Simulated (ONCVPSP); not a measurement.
## Pseudopotentials across the periodic table

Generated with ld1.x 7.5 (TM, RRKJ, ultrasoft, PAW), atompaw 4.2 or ONCVPSP 4.0.1. The cutoff is in Ry: for ld1.x and atompaw files where the sum of valence levels is converged to 10 mRy in a Bessel basis, for ONCV files where the hardest occupied wave has 1 mHa per electron of residual kinetic energy. The error is the largest all-electron minus pseudo excitation energy over each file’s own test configurations (ionisations up to +4, promotions, holes and added fractions of an electron), all of which were solved. The labels leave out finer settings (local radius, basis sizes, second energies), which also bear on the numbers. Spin-polarised tests are not counted. The rows are a selection from randomly drawn settings: files with unsolved tests, undetermined cutoffs or missed reference levels are left out.

A true bound ghost makes a file unfit for plane-wave use even where its test errors are small: the radial tests pick states by their node count and pass the ghost by.

```tsv
element	potential	cutoff (Ry)	largest error (meV)	bound ghosts
Be	ONCV, PW91, scalar-relativistic, rc 0.85/0.75 (sp), local smoothed, core correction no, reference 1s2 2s2, qcut 12.8/13, projectors 2/3	136	+5.5	none
V	ONCV, LDA (Perdew-Wang 92), scalar-relativistic, rc 2.95/3.06/2.20 (spd), local smoothed, core correction no, reference 3d3 4s2, qcut 2.1/3.2/7.4, projectors 2/2/2	41	+88	none
Sb	ONCV, PBE, scalar-relativistic, rc 1.90/2.05/1.40 (spd), local d, core correction yes, reference 4d10 5s2 5p2.5, qcut 3.3/3.6/9.9, projectors 3/2/0	80	-4.3	s
I	ONCV, PBE, scalar-relativistic, rc 1.35/1.20/1.10 (spd), local d, core correction yes, reference 4s2 4p6 4d10 5s2 5p3, qcut 11.3/9.6/11.5, projectors 2/2/0	104	-7.3	none
Gd	ONCV, LDA (Perdew-Wang 92), scalar-relativistic, rc 2.15/1.50/2.05 (spd), local smoothed, core correction yes, reference 5s2 5p6 5d1 6s1.5, qcut 6.1/5.3/5, projectors 3/2/1	108	-130	none
Ra	ONCV, PBE, scalar-relativistic, rc 2.20/3.90/4.05 (spd), local smoothed, core correction yes, reference 6s2 6p6 7s1.75 7p0.25, qcut 4.7/3.9/2.3, projectors 2/2/2	19	+3.8	none
```

Q: Fill in the row for Po: ONCV, PBE, non-relativistic, rc 2.05/2.25/1.15/0.55 (spdf), local smoothed, core correction no, reference 4f14 5d10 6s2 6p2, qcut 2.6/4.2/9.2/27.2, projectors 2/2/1/3.

A: cutoff 773 Ry, largest error -370 meV, bound ghosts: s, p, d.

Q: Fill in the row for Zr: ONCV, PBEsol, scalar-relativistic, rc 2.20/2.20/2.10 (spd), local smoothed, core correction yes, reference 4s2 4p6 4d2 5s2, qcut 4.5/5.7/3.8, projectors 3/2/2.

A: cutoff 109 Ry, largest error -12 meV, bound ghosts: none.

Q: Fill in the row for Pt: ONCV, LDA (Perdew-Zunger), scalar-relativistic, rc 1.45/1.50/2.10 (spd), local smoothed, core correction yes, reference 5s2 5p6 5d9 6s1, qcut 6.9/7.9/8.8, projectors 2/3/2.

A: cutoff 72 Ry, largest error -15 meV, bound ghosts: none.

Time and hardware: 9 timed runs behind this needed 3.6 to 13 s of wall time each (median 6.7 s), on one thread (processor not recorded).
